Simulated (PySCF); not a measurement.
Correlation energy of Mo (molybdenum, neutral)

[Kr] 4d4 5s1 6s1, high-spin 7D determinant (an excited configuration). Calculation: PySCF 2.14, in aug-cc-pVTZ-DK; the spin-free X2C one-electron Hamiltonian (Gaussian nucleus). Frozen: [Kr]; 6 electrons correlated.

| level | correlation energy (mhartree) |
| --- | --- |
| CCSD | -64.46 |
| (T) | -1.54 |
| CCSD(T) | -66.00 |

Diagnostics: T1 = 0.016, D1 = 0.0551, largest double amplitude 0.062.

The outer electron is Rydberg-like, and this basis confines it to a smaller radius and binds it less than a complete one would.

Cost of the coupled-cluster step: of the order of 50 core-seconds, for 6 correlated electrons.
